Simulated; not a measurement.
Ligand exchange: C2H4 + GeH3(SH) → C2H4S + GeH4

Species: C2H4 (ethylene) `C=C`, singlet; GeH3(SH), singlet; C2H4S `C=CS`, singlet; GeH4 (germane) `[GeH4]`, singlet. The partners trade H for SH: C–H and Ge–SH bonds give way to C–SH and Ge–H.

Shapes, held fixed at every level: PBE0-D4/def2-TZVP. Flexible molecules stand in one conformer, not always the lowest. Programs: an electronic-structure code. Electronic energies: no zero-point or thermal term.

| level | kind | ΔE (kJ/mol) | less CCSD(T)/def2-TZVPP | core time (sum over the molecules) |
| --- | --- | --- | --- | --- |
| PBE-D4/def2-TZVPP | GGA | +71.8 | -11.0 | 10 s |
| r2SCAN-D4/def2-TZVPP | meta-GGA | +75.7 | -7.1 | 17 s |
| B3LYP-D4/def2-TZVPP | global hybrid | +78.2 | -4.6 | 13 s |
| wB97M-V/def2-TZVPP | range-separated hybrid | +81.1 | -1.7 | 33 s |
| wB97X-V/def2-TZVPP | range-separated hybrid | +79.7 | -3.1 | 24 s |
| B2PLYP/def2-TZVPP | double hybrid | +81.0 | -1.8 | 16 s |
| CCSD/def2-TZVPP | coupled cluster or CI | +85.0 | +2.2 | – |
| CCSD(T)/def2-TZVPP | coupled cluster or CI | +82.8 | 0.0 | 63 s |

The highest level, CCSD(T)/def2-TZVPP, gives ΔE = +82.8 kJ/mol; the levels span +71.8 to +85.0. The column of differences is taken from that level and isn't an error. No measured value is set beside it here. Relativity is left out for Ge. Outer-core shells of Ge are correlated, in sets that cover them unevenly. Core time is wall time times threads, on shared x86 and Arm servers, and rough.

Timing: 31 timed runs behind this (inputs of 5 to 7 atoms) took 0.65 to 33 s of wall time each (median 2.2 s), on 2 threads of AMD EPYC 7R13 (where recorded). Of these: PBE-D4/def2-TZVPP single point (4 runs, 5 to 7 atoms), 0.65 to 1.5 s each; PBE0-D4/def2-TZVP vibrational analysis (3 runs, 5 to 6 atoms), 12 to 33 s each. Each time covers all that its run computed. Some hosts were shared, so the times are rough. The program was a development build.
